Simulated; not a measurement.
C2H4OSi, SMILES `C[Si]C=O` (charge 0, multiplicity 3).

Cartesian coordinates (Å):
```xyz
8

C      1.3558     0.1684     0.1208
Si    -0.0680    -1.0661     0.2958
C     -1.7463    -0.3032    -0.1311
O     -1.7838     0.8670    -0.4715
H      2.0557    -0.1510    -0.6531
H      0.9411     1.1402    -0.1524
H      1.9050     0.2643     1.0587
H     -2.6595    -0.9196    -0.0673
```
Charge 0, spin multiplicity 3.

Task: Give the CASSCF energy (for a triplet in this active space, the same as the ROHF energy) and the corrected energy for frozen-core SC-NEVPT2@CASSCF(2e,2o)/cc-pVTZ // B3LYP-D3(BJ)/def2-TZVP.

Result: 
```json
{
 "CASSCF energy": "-441.8386 Ha",
 "corrected_energy": "-442.4832 Ha"
}
```
